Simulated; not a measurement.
These are the eigenvalues of the occupied orbitals of an atom or ion with whole-number occupations (hartree). All-electron calculation, scalar-relativistic Kohn-Sham, LDA (Slater exchange, Perdew-Wang correlation), spin-unpolarised, spherical densities, finite nucleus; Fermi nuclear charge, rms radius of each element as measured or else 0.836 A^(1/3) + 0.57 fm. Program: a radial shooting solver on a logarithmic mesh with Libxc functionals.

1s: -3928.849
2s: -725.4423
2p: -609.8482
3s: -180.9014
3p: -148.5126
3d: -118.8229
4s: -44.91335
4p: -34.31132
4d: -23.11734
4f: -11.06539
5s: -9.64847
5p: -6.43608
5d: -2.94741
6s: -1.49839
6p: -0.74458
7s: -0.14998
6d: -0.08739

Which element is it, and in what charge state? The configuration may be excited.

Answer. Z = 89, actinium, charge 0: Ac in [Rn] 6d1 7s2. The list shows which subshells hold electrons but not how many an open one holds; the 1s level, -3928.8 hartree, gives Z - s = 88.6 by -(Z - s)^2/2, which with screening and relativity narrows Z to a few neighbours, and the depths of the outer levels then fix element, charge and occupations together.

Timing: the run behind this took 0.18 s of wall time on one thread (processor not recorded).
